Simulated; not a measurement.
Final energies of IrH3 in kcal/mol relative to the state "singlet", each level at its own relaxed geometry (unnamed code in def2-TZVP with def2 ECPs; no orbitals frozen; open shells unrestricted; singlets unrestricted at r2SCANh, unrestricted at CAM-B3LYP, restricted at MP2, restricted at CCSD(T)). Multiplicity 3 is not shown (unconverged, doubtful, dissociated or too high). An optimiser finds the nearest stationary point, so a lower structure may exist.

The multiplicity alone is fixed; the levels may sit in different spatial states of the open shells.

CCSD(T) started from a stationary point reached with r2SCANh/def2-TZVP with def2 ECPs; MP2 started from a stationary point reached with r2SCANh/def2-TZVP with def2 ECPs, and so inherits that basin.

The structure taken as zero, at CCSD(T)/def2-TZVP with def2 ECPs:

```xyz
4

Ir     0.0089     0.0240     0.6669
H      1.2490    -0.0156    -0.2389
H     -0.6230     1.0795    -0.2532
H     -0.6351    -1.0879    -0.1750
```
Charge 0, spin multiplicity 1.

```json
[
 {"state": "singlet", "ends at CCSD(T) as": "bonds of the start, pyramidal, angles summing to 269° (C3v)", "r2SCANh": "0.0", "CAM-B3LYP": "0.0", "MP2": "0.0", "CCSD(T)": "0.0"},
 {"state": "quintet", "ends at CCSD(T) as": "bonds of the start, trigonal planar (C2v)", "r2SCANh": "77.9", "CAM-B3LYP": "80.0", "MP2": "90.2", "CCSD(T)": "80.3"}
]
```

Frozen orbitals beyond the core potentials: 0. Spin–orbit coupling is left out, which matters for heavy atoms.
